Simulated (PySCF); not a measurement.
BeF2, triplet, at a GFN2-xTB geometry (such geometries of metal compounds can be far from the true shape) (a higher spin typed on purpose: for a closed-shell molecule this is an excited state).

Input for PySCF:
```python
from pyscf import gto, scf, dft

mol = gto.Mole()
mol.atom = '''
    Be   -0.339317    0.411648   -0.785510
    F     1.035833   -0.108835   -0.249415
    F    -0.885025   -0.074120    0.598531
'''
mol.basis = 'def2-svp'
mol.charge = 0
mol.spin = 2
mol.verbose = 5
mol.build()

mf = dft.UKS(mol)
mf.xc = 'pbe0'
mf.kernel()
```

Task: What number of basis functions does PBE0/def2-SVP (PySCF) give?

Result: 37

Task: What <S^2> does PBE0/def2-SVP give?

Result: 2.005

Task: Estimate the total energy that PBE0/def2-SVP returns for this input.

Result: -213.9544 Eh

Task: Estimate the nuclear repulsion energy that PBE0/def2-SVP returns for this input.

Result: 44.7563 Eh

These values belong to the state on which the SCF converged, which isn't shown to be the lowest.
